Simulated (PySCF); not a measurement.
## SMILES CO[C@@H]1C[C@H]1C1=CC1, C₇H₁₀O

Geometry:
```
atom   x (Å)   y (Å)   z (Å)
  C1  -2.666   0.784  -0.023
  O2  -2.164  -0.509   0.223
  C3  -0.852  -0.675  -0.195
  C4  -0.029  -1.715   0.477
  C5   0.280  -0.255   0.734
  C6   1.461   0.339   0.167
  C7   2.440   1.198   0.163
  C8   2.378   0.278  -1.022
  H9  -3.697   0.787   0.324
 H10  -2.638   1.021  -1.093
 H11  -2.093   1.545   0.520
 H12  -0.698  -0.500  -1.259
 H13   0.663  -2.281  -0.127
 H14  -0.490  -2.269   1.279
 H15  -0.018   0.135   1.701
 H16   2.980   1.996   0.606
 H17   3.091  -0.535  -1.112
 H18   2.044   0.662  -1.982
```

Level of theory: GIAO KT3/pcSseg-1 magnetisability, rotational g tensor and spin-rotation constants, non-relativistic, gas phase in PySCF. Geometry: GFN2-xTB.

Task: How diamagnetic is it, and how anisotropic?

Result: Isotropic -1268 × 10⁻³⁰ J/T², or -76.4 × 10⁻⁶ cm³/mol; principal values -1440, -1266, -1098 × 10⁻³⁰ J/T², anisotropy 296 × 10⁻³⁰ J/T² (root of half the summed squared differences of the principal values). The susceptibility is in cgs units.

Task: Split it along the inertial axes a, b, c into diamagnetic and paramagnetic parts about the centre of mass, with the quadrupole moment.

Result: 
```tsv
axis	χ (10⁻⁶ cm³/mol)	diamagnetic (10⁻⁶ cm³/mol)	paramagnetic (10⁻⁶ cm³/mol)	summed x² of all electrons (Å²)	quadrupole Θ (D Å)
a	-75.9	-406.6	330.6	231.0	-3.81
b	-80.4	-1117.3	1036.8	63.5	+2.87
c	-72.7	-1249.4	1176.7	32.3	+0.94
```
Anisotropies 2χaa − χbb − χcc = +1.3 and 2χbb − χaa − χcc = -12.1 × 10⁻⁶ cm³/mol. Θ is traceless in Buckingham's convention.

Task: And the rotational g tensor?

Result: 
```csv
axis,rotational constant (GHz),g,nuclear part,electronic part
a,4.2555,-0.0145,0.6464,-0.6610
b,1.1871,-0.0037,0.5745,-0.5782
c,1.0533,-0.0066,0.5757,-0.5822
```
Asymmetric top; isotopes 12C, 1H, 16O; no vibrational averaging.

The PySCF run behind this (18 atoms in its input) took 63 s on one thread of Intel Xeon Platinum 8488C, with a peak memory of 0.66 GiB. The host was shared with other jobs, which can slow a run.
